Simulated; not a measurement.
Compare A (`BCCN`) with its isomer B (`BN(C)C`).

Computed with an electronic-structure code on PBE0-D4/def2-TZVP structures; ΔE is electronic, products minus reactants. CCSD(T)/CBS adds triple-zeta CCSD(T) − MP2 to the extrapolated MP2 energy (def2 sets, frozen cores). Functionals use def2-TZVPP. B3LYP here is the variant with VWN-RPA as its local correlation; programs differ in this. Each species was taken in one conformer, which may not be the lowest.

Question: Which is lower in electronic energy at CCSD(T)/CBS, and by how much? (Estimate.)

Answer: The calculation gave: B, by 31.2 kcal/mol.

Question: Give E(B) − E(A) in kcal/mol with LDA (SPW92), B3LYP-D4, r2SCAN-D4, B2PLYP, BLYP-D4, CCSD/def2-TZVPP, MP2/def2-TZVPP. (Best estimate.)

Answer: the program gave: LDA (SPW92) -34.8, B3LYP-D4 -32.7, r2SCAN-D4 -31.6, B2PLYP -32.3, BLYP-D4 -33.5, CCSD/def2-TZVPP -31.2, MP2/def2-TZVPP -32.3. None reverses the order clearly.

Question: Does the order hold for the free energy at 298.15 K (harmonic terms from PBE0-D4)? (Best estimate.)

Answer: The calculation gave: Yes: G(B) − G(A) = -28.7 kcal/mol, for one conformer each.

Largest T1 diagnostic: 0.012.

In def2-TZVPP, CCSD(T) changes the Hartree–Fock value by −2.8 kcal/mol (the triples alone add −0.7 kcal/mol) and MP2 changes it by −3.1 kcal/mol. At CCSD(T), def2-SVP lies −4.9 kcal/mol from the extrapolated value and def2-TZVPP −0.7 kcal/mol.

Wall-clock times of runs on species here (12 atoms): BLYP-D4/def2-TZVPP single point (2 runs), 2.5 to 4.9 s each; CCSD(T)/def2-SVP single point (2 runs), 4.3 to 8.5 s each; PBE0-D4/def2-TZVP relaxation (2 runs), 36 to 41 s each; CCSD(T)/def2-TZVPP single point (2 runs), 3.8 to 7.2 min each. They ran on 2 threads of Arm Neoverse V2 (where recorded). Some hosts were shared with other jobs. The program was a development build.
